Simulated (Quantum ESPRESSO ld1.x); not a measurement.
ld1.x (Quantum ESPRESSO 7.5) input

```
 &input
    atom='Gd',
    iswitch=1,
    rel=1,
    lsd=1,
    dft='PW',
    config='[Ar]',
    verbosity='high',
    prefix='ld1',
    max_out_wfc=37,
    file_charge='ld1.rho',
 /
```

Command: `OMP_NUM_THREADS=1 ld1.x < ld1.in > ld1.out`

Output:

```
     Program LD1 v.7.5 starts

     --------------------------- All-electron run ----------------------------

     scalar relativistic calculation

     atomic number is 64.00
     dft =PW   lsd =1 sic =0 latt =0  beta=0.20 tr2=1.0E-14
     Exchange-correlation= PW
                           (   1   4   0   0   0   0   0)
     mesh =2097 r(mesh) = 100.39545 a.u. xmin = -8.00 dx = 0.00800
     1 Ry =  13.60569312 eV, c = 137.03599908

     n l     nl                  e(Ry)          e(Ha)          e(eV)
     1 0     1S 1( 1.00)   -3894.116861495   -1947.058430747 -52982.1590026
     2 0     2S 1( 1.00)    -816.866412326    -408.433206163 -11114.0337286
     2 1     2P 1( 3.00)    -751.639678594    -375.819839297 -10226.5788060
     3 0     3S 1( 1.00)    -312.930309275    -156.465154637  -4257.6337569
     3 1     3P 1( 3.00)    -293.053364607    -146.526682304  -3987.1941475
     1 0     1S 2( 1.00)   -3894.116861495   -1947.058430747 -52982.1590026
     2 0     2S 2( 1.00)    -816.866412326    -408.433206163 -11114.0337286
     2 1     2P 2( 3.00)    -751.639678594    -375.819839297 -10226.5788060
     3 0     3S 2( 1.00)    -312.930309275    -156.465154637  -4257.6337569
     3 1     3P 2( 3.00)    -293.053364607    -146.526682304  -3987.1941475

     final scf error:  3.8E-17 reached in  28 iterations

     Etot =  -18695.347085 Ry,   -9347.673543 Ha, -254363.155268 eV
     Total magnetization:    0.00 Bohr mag.

     Ekin =   20326.529394 Ry,   10163.264697 Ha,  276556.521184 eV
     Encl =  -41214.149398 Ry,  -20607.074699 Ha, -560747.069040 eV
     Eh   =    2471.142469 Ry,    1235.571234 Ha,   33621.606096 eV
     Exc  =    -278.869549 Ry,    -139.434775 Ha,   -3794.213508 eV

     normalization and overlap integrals

     s(1S/1S) =  1.000000  <r> =   0.0219  <r2> =    0.0007  r(max) =   0.0140
     s(1S/2S) = -0.023098
     s(1S/3S) = -0.010845
     s(2S/2S) =  1.000000  <r> =   0.0925  <r2> =    0.0101  r(max) =   0.0786
     s(2S/3S) = -0.006854
     s(2P/2P) =  1.000000  <r> =   0.0815  <r2> =    0.0081  r(max) =   0.0639
     s(2P/3P) = -0.005556
     s(3S/3S) =  1.000000  <r> =   0.2265  <r2> =    0.0584  r(max) =   0.2138
     s(3P/3P) =  1.000000  <r> =   0.2212  <r2> =    0.0565  r(max) =   0.2070
     s(1S/1S) =  1.000000  <r> =   0.0219  <r2> =    0.0007  r(max) =   0.0140
     s(1S/2S) = -0.023098
     s(1S/3S) = -0.010845
     s(2S/2S) =  1.000000  <r> =   0.0925  <r2> =    0.0101  r(max) =   0.0786
     s(2S/3S) = -0.006854
     s(2P/2P) =  1.000000  <r> =   0.0815  <r2> =    0.0081  r(max) =   0.0639
     s(2P/3P) = -0.005556
     s(3S/3S) =  1.000000  <r> =   0.2265  <r2> =    0.0584  r(max) =   0.2138
     s(3P/3P) =  1.000000  <r> =   0.2212  <r2> =    0.0565  r(max) =   0.2070

     ------------------------ End of All-electron run ------------------------
```

Run on one thread of a shared host, so times are rough (Intel(R) Xeon(R) Processor @ 2.60GHz): 0.56 s of CPU time, 1.3 s wall, 28 iterations on 2097 mesh points.
